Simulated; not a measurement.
OP (SMILES O=[P]), doublet, geometry from GFN2-xTB.

The input:
Input:
```yaml
crystal:
  periodic: [false, false, false]
  atoms:
    - {symbol: P, position_ang: [-0.00000000, -0.00000000, -0.50615669]}
    - {symbol: O, position_ang: [0.00000000, 0.00000000, 0.94904379]}
basis:
  gaussian:
    orbitals: STO-3G
hamiltonian:
  xc: cam_b3lyp
magnetization: {spin_polarized: true, initial_magnetization: 1}
```

Q: What total energy does CAM-B3LYP/STO-3G run with an electronic-structure code give?

A: -411.5340 Eh

Q: Give the number of basis functions at the level CAM-B3LYP/STO-3G.

A: 14

Q: What <S^2> does CAM-B3LYP/STO-3G give?

A: 0.750
